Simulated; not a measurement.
Series SiMe3X: PBE0-D4/def2-TZVP single points on relaxed structures, gas phase. Binding counts from free atoms in the multiplicity of their measured ground term, without zero-point energy. The structures are stationary points that may keep the symmetry of their start. Remarks come from the PBE and PBE0 runs and from stability tests at other levels; not every state was tested. HOMO above LUMO (over both spins in singlets and doublets, within one spin in higher multiplets; at PBE or PBE0), or a gap under 0.15 eV within one spin, warns that the state may not be the lowest or that an electron is smeared out.

| species | atoms | state | geometry | HOMO (eV) | LUMO (eV) | gap (eV) | vertical IE (eV) | binding per atom (eV) | point group (within 0.1 Å) | remarks |
| --- | --- | --- | --- | --- | --- | --- | --- | --- | --- | --- |
| SiHMe3 (C3H10Si) | 14 | singlet | PBE-D4/def2-SVP | -8.52 | 1.04 | 9.56 | 10.50 | 3.83 | C3v | gap within one spin near zero at PBE or PBE0 (+1 doublet) |
| SiClMe3 (C3H9ClSi) | 14 | singlet | PBE-D4/def2-SVP | -8.33 | 0.83 | 9.15 | 10.29 | 3.90 | C3v | gap within one spin near zero at PBE or PBE0 (+1 doublet), HOMO above LUMO (+1 doublet) |
| Si(OMe)Me3 (C4H12OSi) | 18 | singlet | r2SCAN-D4/def2-SVP | -7.58 | 0.88 | 8.46 | 9.50 | 4.00 | Cs | gap within one spin near zero at PBE or PBE0 (+1 doublet) |
| SiMe3(NHMe) (C4H13NSi) | 19 | singlet | PBE-D4/def2-SVP | -6.36 | 0.82 | 7.18 | 8.31 | 3.92 | – | – |
| SiEtMe3 (C5H14Si) | 20 | singlet | PBE-D4/def2-SVP | -7.79 | 0.82 | 8.62 | 9.68 | 3.98 | – | gap within one spin near zero at PBE or PBE0 (+1 doublet), HOMO above LUMO (+1 doublet) |
| Si(eta1-allyl)Me3 (C6H14Si) | 21 | singlet | PBE-D4/def2-SVP | -6.78 | 0.28 | 7.06 | 8.67 | 4.11 | – | – |
| Si(NMeEt)Me3 (C6H17NSi) | 25 | singlet | PBE-D4/def2-SVP | -5.95 | 0.81 | 6.76 | 7.68 | 4.00 | – | – |
| SiMe3(NHtBu) (C7H19NSi) | 28 | singlet | r2SCAN-D4/def2-SVP | -6.36 | 0.71 | 7.08 | 8.09 | 4.05 | – | – |

The gap (eV) runs from 6.76 (Si(NMeEt)Me3) to 9.56 (SiHMe3). The vertical IE (eV) runs from 7.68 (Si(NMeEt)Me3) to 10.50 (SiHMe3).

Time and hardware: 33 of the runs behind this (inputs of 14 to 28 atoms) took 2.7 to 69 s of wall time each (median 11 s), on 2 to 4 threads of various AMD EPYC, Arm Neoverse and Intel Xeon processors, plus one NVIDIA H100 GPU for 13 of the runs. The hosts and some GPUs were shared, and the program was a development build.
